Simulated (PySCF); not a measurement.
A PySCF script (with the pyscf-properties extension) for the NMR shieldings of `FC(F)(F)[SiH2][SiH2]C1CC1`, C4H9F3Si2, on a GFN2-xTB geometry:

```python
import basis_set_exchange as bse
import numpy as np
from pyscf import gto, dft
from pyscf.prop import nmr

atoms = """
F     3.311992   -0.114526    1.961058
C     3.280841    0.195964    0.644392
F     3.250759    1.547328    0.587909
F     4.477309   -0.169332    0.148230
Si    1.758212   -0.612082   -0.259713
Si   -0.099907    0.223687    0.856046
C    -1.634669   -0.508349    0.043567
C    -2.237879    0.167989   -1.157341
C    -2.956139    0.199514    0.148935
H     2.013814   -0.230147   -1.652249
H     2.082002   -2.038059   -0.149085
H    -0.186607    1.689271    0.760242
H    -0.105296   -0.127658    2.285084
H    -1.697299   -1.590999    0.039240
H    -2.635847   -0.446954   -1.950771
H    -1.786360    1.082995   -1.510584
H    -3.849721   -0.396559    0.259619
H    -2.993964    1.134233    0.687111
"""
names = dict.fromkeys(["F", "C", "Si", "H"], "pcSseg-1")
basis = {el: gto.basis.parse(bse.get_basis(n, elements=[el], fmt="nwchem")) for el, n in names.items()}
mol = gto.M(atom=atoms, basis=basis, charge=0, verbose=0)
mf = dft.RKS(mol, xc="PBE0")
mf.grids.level = 2
mf.grids.alignment = dft.numint.BLKSIZE   # the property module wants whole blocks of grid points
mf.conv_tol = 1e-9
mf.kernel()

calc = nmr.RKS(mf)   # GIAO
C = mf.mo_coeff
Co = C[:, mf.mo_occ > 0]
resp = mf.gen_response(singlet=True, hermi=2)
def vind(x):   # induced exchange potential for any number of trial vectors
    d = np.einsum("pi,xij,qj->xpq", C, 2 * x.reshape(-1, C.shape[1], Co.shape[1]), Co, optimize=True)
    return np.einsum("xpq,pi,qj->xij", resp(d - d.transpose(0, 2, 1)), C, Co, optimize=True).ravel()
mo1, _ = nmr.rhf.solve_mo1(calc, with_cphf=vind)
sigma = calc.kernel(mo1)
for i, s in enumerate(sigma):   # ppm
    w = np.linalg.eigvalsh((s + s.T) / 2)
    print("%2d %-2s iso %8.1f  s11 %8.1f  s22 %8.1f  s33 %8.1f" % (i, mol.atom_pure_symbol(i), w.mean(), *w))
```

Q: What does it print?

A: 
```
 0 F  iso    234.2  s11    133.0  s22    246.4  s33    323.0
 1 C  iso     44.9  s11     37.7  s22     41.8  s33     55.1
 2 F  iso    235.0  s11    134.2  s22    247.3  s33    323.5
 3 F  iso    234.9  s11    138.5  s22    241.7  s33    324.6
 4 Si iso    422.7  s11    396.4  s22    417.9  s33    454.0
 5 Si iso    407.8  s11    364.1  s22    391.3  s33    468.1
 6 C  iso    194.9  s11    170.0  s22    185.1  s33    229.7
 7 C  iso    181.8  s11    152.1  s22    177.6  s33    215.6
 8 C  iso    180.3  s11    150.8  s22    176.6  s33    213.4
 9 H  iso     27.5  s11     23.8  s22     26.7  s33     32.1
10 H  iso     27.6  s11     23.9  s22     26.5  s33     32.4
11 H  iso     28.2  s11     24.1  s22     27.9  s33     32.5
12 H  iso     27.1  s11     22.6  s22     26.4  s33     32.3
13 H  iso     32.1  s11     24.5  s22     29.0  s33     42.8
14 H  iso     31.0  s11     25.4  s22     26.3  s33     41.4
15 H  iso     31.5  s11     25.7  s22     28.9  s33     40.1
16 H  iso     30.9  s11     24.8  s22     26.4  s33     41.5
17 H  iso     31.4  s11     25.1  s22     28.9  s33     40.2
```

These numbers come from an equivalent density-fitted implementation of the same equations, which agrees with the script to about 0.01 ppm for H and up to a few tenths of a ppm for heavy atoms, so last digits may differ.

Q: Turn these shieldings into chemical shifts. δ = σ(ref) − σ, references computed at the same level: 19F (σref 170.95) against CFCl3; 13C (σref 186.93) and 29Si (σref 349.16) and 1H (σref 31.72) against TMS.

A: Averaging equivalent atoms: F 0/2/3: -63.7; C 1: 142.1; C 7/8: 5.9; C 6: -8.0; Si 5: -58.7; Si 4: -73.6; H 9/10: 4.16; H 11/12: 4.06; H 14/16: 0.77; H 15/17: 0.25; H 13: -0.41 ppm. Unscaled 19F shifts against computed CFCl3 carry errors that often reach 10 to 50 ppm.

Size and cost of the density-fitted run: 212 basis functions, 2.5 min wall time (2.2 min CPU) on 1 thread of an Intel Xeon, shared host; peak memory 0.92 GiB.
